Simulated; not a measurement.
The numbers below are computed, except where a source is named.
All-electron atom: Tm26+ in [Kr] 4d7 (the NIST ground configuration).

Code: a radial shooting solver on a logarithmic mesh with Libxc functionals. Model: scalar-relativistic Kohn-Sham, SCAN, spin-polarised, spherical densities, finite nucleus; open shells are filled with parallel spins first (spin-orbit coupling, left out, can overturn this in heavy ions); meta-GGA in the generalised Kohn-Sham scheme; Fermi nuclear charge, rms radius 5.2256 fm.

Energy parts (hartree):
total: -13258.6944
kinetic: 14437.9613
electron-nucleus: -31149.2409
Hartree: 3705.0740
exchange-correlation: -252.4888

Orbitals (lengths in bohr, moments of r in powers of bohr; r(max) is where P^2 peaks; r(90%) holds 90 % of the orbital's charge):
orbital,occ.,eigenvalue (hartree),r(90%),<1/r>,r(max)
1s up,1,-2213.230,0.0363,79.07,0.01261
1s down,1,-2213.224,0.0363,79.07,0.01261
2s up,1,-401.0233,0.131,18.44,0.07183
2s down,1,-400.9488,0.131,18.44,0.07183
2p up,3,-357.6711,0.123,16.96,0.05856
2p down,3,-357.5988,0.123,16.97,0.05856
3s up,1,-115.1917,0.322,6.848,0.2026
3s down,1,-115.1450,0.322,6.848,0.2027
3p up,3,-101.9664,0.327,6.382,0.1995
3p down,3,-101.9106,0.327,6.383,0.1996
3d up,5,-85.75375,0.308,6.035,0.1631
3d down,5,-85.66727,0.308,6.035,0.1632
4s up,1,-45.71613,0.661,3.096,0.4492
4s down,1,-45.40230,0.662,3.092,0.4492
4p up,3,-40.98738,0.691,2.894,0.4642
4p down,3,-40.68026,0.693,2.890,0.4642
4d up,5,-34.80835,0.719,2.682,0.4654
4d down,2,-34.50592,0.721,2.680,0.4653

The highest occupied level is 4d down at -938.95 eV. The electron density at the nucleus is 1.002e+06 e/bohr^3 (large components only). The spin density at the nucleus is 2.676 e/bohr^3 (1s -2.655, 2s -5.787, 3s 2.524, 4s 8.594). Spin moment in Bohr magnetons: 3. The density falls to 0.001 e/bohr^3 at r = 1.31 bohr.

Run on one thread of a shared host, so times are rough (Arm Neoverse N1): 0.25 s of CPU time, 0.25 s wall, 12 iterations on 2189 mesh points.

Empty levels of this run are not shown, since the potential may be unsettled where no density lies.
